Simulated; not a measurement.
Ionisation ladder of cadmium, from Cd to Cd2+. Each ion is in the ground configuration listed by NIST, and IE = E(next ion) - E(this ion). Method: scalar-relativistic Kohn-Sham, BLYP, spin-polarised, spherical densities, finite nucleus; open shells are filled with parallel spins first (spin-orbit coupling, left out, can overturn this in heavy ions); Fermi nuclear charge, rms radius 4.6087 fm; computed with a radial shooting solver on a logarithmic mesh with Libxc functionals.

species  configuration  E (hartree)  IE, Delta-SCF (eV)  IE, NIST (eV)  kind  error (eV)
Cd       [Kr] 4d10 5s2  -5595.12570               9.146          8.994  exp.      +0.152
Cd+      [Kr] 4d10 5s1  -5594.78959              17.469         16.908  exp.      +0.560
Cd2+         [Kr] 4d10  -5594.14764              37.701          37.47  exp.      +0.233

Reference values: NIST Atomic Spectra Database (exp. = measured, semi-emp. = semi-empirical, theory = theoretical value adopted there). Errors are taken from the NIST values before rounding. The ionisation energy per charge of the ion left behind rises most, in proportion, at Cd2+ ([Kr] 4d10), from 8.734 to 12.567 eV. Against the entries that are not theoretical the mean signed error is +1.9 % and the largest +3.3 %. Open shells are spherical and high-spin; term and fine-structure splittings are not resolved.

Timing: 4 timed runs behind this needed 0.13 to 2.1 s of wall time each, on one thread (processor not recorded).
